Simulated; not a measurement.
Consider the formal exchange of groups at a C–Sn bond: `N#[C][Sn]([F])([Cl])[Cl]` + `CO[SiH2]Cl` → `CO[SiH](Cl)C#N` + `[F][SnH]([Cl])[Cl]`.

Gas-phase electronic energies from the program, PBE0-D4/def2-TZVP geometries. CBS: MP2 limit from def2 TZ/QZ plus the TZ coupled-cluster correction, frozen cores. Functionals use def2-TZVPP. def2 core potentials past Kr. For Sn outer-core shells are correlated without core-valence functions, which leaves a few kJ/mol of doubt a bond. Each species was taken in one conformer, which may not be the lowest.

`N#[C][Sn]([F])([Cl])[Cl]`:

```xyz
6

N     1.519    1.614    1.560
C     0.866    0.948    0.886
Sn   -0.304   -0.290   -0.313
F    -1.339    0.845   -1.414
Cl   -1.732   -1.534    0.945
Cl    0.989   -1.583   -1.664
```

`CO[SiH2]Cl`:

```xyz
9

C    -1.024    0.289    0.882
O    -0.449   -0.674    0.024
Si    0.953   -0.473   -0.774
Cl    0.830    1.096   -2.098
H    -1.863   -0.177    1.399
H    -1.391    1.148    0.313
H    -0.304    0.642    1.629
H     1.192   -1.715   -1.532
H     2.056   -0.136    0.157
```

`CO[SiH](Cl)C#N`:

```xyz
10

C     0.627   -0.523    1.358
O    -0.205    0.521    0.880
Si   -0.430    0.930   -0.662
Cl    1.288    1.529   -1.578
C    -0.997   -0.561   -1.602
N    -1.357   -1.506   -2.154
H     0.477   -0.597    2.434
H     1.678   -0.302    1.157
H     0.363   -1.478    0.894
H    -1.445    1.987   -0.727
```

`[F][SnH]([Cl])[Cl]`:

Cartesian coordinates in Å:
```
F 0.378 -1.659 -0.808
Sn 0.144 0.015 0.062
Cl -0.474 1.482 -1.587
Cl -1.627 -0.279 1.488
H 1.579 0.440 0.845
```

(1) Is it downhill or uphill in electronic energy at CCSD(T)/CBS, and by how much? (Best estimate.)

(2) What do these levels give: revPBE-D4, PBE-QIDH, CCSD/def2-SVP, CCSD(T)/def2-SVP, SCS-MP2/def2-TZVPP, HF/CBS(def2)? (Estimate.)

Largest T1 diagnostic among the species: 0.013.

Answers

(1) The program gave: Downhill: ΔE = -0.45 eV.

(2) The calculation gave: revPBE-D4 -0.51, PBE-QIDH -0.49, CCSD/def2-SVP -0.43, CCSD(T)/def2-SVP -0.42, SCS-MP2/def2-TZVPP -0.42, HF/CBS(def2) -0.47 eV.

Leaving LDA and LC-ωPBE aside and taking each functional with its dispersion term where it has one, the values, not all of them listed here, spread over 0.08 eV, from B97M-V to B2PLYP. LDA lies −0.10 eV from PBE without D4. In def2-TZVPP, CCSD(T) changes the Hartree–Fock value by +0.04 eV (the triples alone add +0.01 eV) and MP2 changes it by +0.03 eV.

Wall times of runs on species here (5 to 10 atoms): revPBE-D4/def2-TZVPP single point (4 runs), 1.6 to 2.8 s each on 2 to 4 threads; LC-wPBE/def2-TZVPP single point, 3.1 s on 4 threads; PBE0-D4/def2-TZVPP single point (4 runs), 2.8 to 5.5 s each on 2 to 4 threads; B97M-V/def2-TZVPP single point (4 runs), 6 to 12 s each on 2 to 4 threads; PBE0-D4/def2-TZVP relaxation (4 runs), 19 to 60 s each on 2 to 4 threads; CCSD(T)/def2-TZVPP single point (4 runs), 60 s to 3.8 min each on 2 to 4 threads. They ran on Arm Neoverse V1 or Arm Neoverse V2 (where recorded). Some hosts were shared with other jobs. The program was a development build.
